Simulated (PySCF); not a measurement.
`N#C[c-]12->[Hf+]345([Cl])([Cl])([Cl])<-[cH]([cH]->3[cH]->41)[cH]->52`, C$_{6}$H$_{4}$Cl$_{3}$HfN: shieldings with and without spin–orbit coupling

Bonds: Hf1-C2 2.514 Å, Hf1-C5 2.518 Å, Hf1-C6 2.509 Å, Hf1-C7 2.513 Å, Hf1-C8 2.522 Å, Hf1-Cl13 2.346 Å, Hf1-Cl14 2.345 Å, Hf1-Cl15 2.345 Å, C2-C3 1.424 Å, C2-C5 1.426 Å, C2-C8 1.426 Å, C3-N4 1.159 Å, C5-C6 1.409 Å, C6-C7 1.422 Å, C7-C8 1.408 Å. C5 carries H9; C6 carries H10; C7 carries H11; C8 carries H12.

Level of theory for the GIAO shieldings: PBE0/pcSseg-1 (x2c-TZVPall-2c with s functions decontracted on Hf, pcSseg-1 with s functions decontracted on Cl), no solvent, finite nuclei, PBE0-D3(BJ)/def2-SVP geometry (PySCF 2.14.0).

Equivalent atoms are averaged.

Isotropic shieldings, spin-free X2C:
```tsv
atoms	σ (ppm)
Hf1	4521
Cl13/Cl14/Cl15	533.9
N4	-68.3
C2	83.7
C3	66.7
C5/C8	59.1
C6/C7	65.3
H9/H12	24.31
H10/H11	24.76
```

Question: Give the shieldings of the two-component calculation and the changes.

Answer: 
| atoms | place against the nearest atom past Zn | spin change | σ, full (ppm) |
| --- | --- | --- | --- |
| Hf1 | itself | +3156 | 7677 |
| Cl13/Cl14/Cl15 | bonded | +33.4 | 567.3 |
| N4 | 3 bonds away | +0.5 | -67.8 |
| C2 | bonded | -0.9 | 82.8 |
| C3 | 2 bonds away | +0.4 | 67.1 |
| C5/C8 | bonded | +0.3 | 59.4 |
| C6/C7 | bonded | -0.3 | 65.1 |
| H9/H12 | 2 bonds away | -0.02 | 24.29 |
| H10/H11 | 2 bonds away | +0.03 | 24.79 |

Spin change: spin–orbit X2C less spin-free X2C; at a heavy nucleus it also holds the spin-dependent field terms, which shield all compounds of the element alike (a few ppm at F already). Among H and C the largest spin change is at C2 (bonded): deshielded by 0.9 ppm, so its chemical shift rises against a spin-free estimate.

Question: How much does spin–orbit coupling lower the total energy, and what happens to the HOMO–LUMO gap?

Answer: With screened-nuclear spin–orbit coupling the energy falls by 267.2 eV, nearly all of it in the cores of the heavy atoms; the gap goes from 5.86 to 5.83 eV.

Run times: of two timed runs behind this (inputs of 15 atoms), the shorter took 6.5 min of wall time and the longer 25 min, on one thread of Arm Neoverse V1. The hosts were shared, so the times are rough.
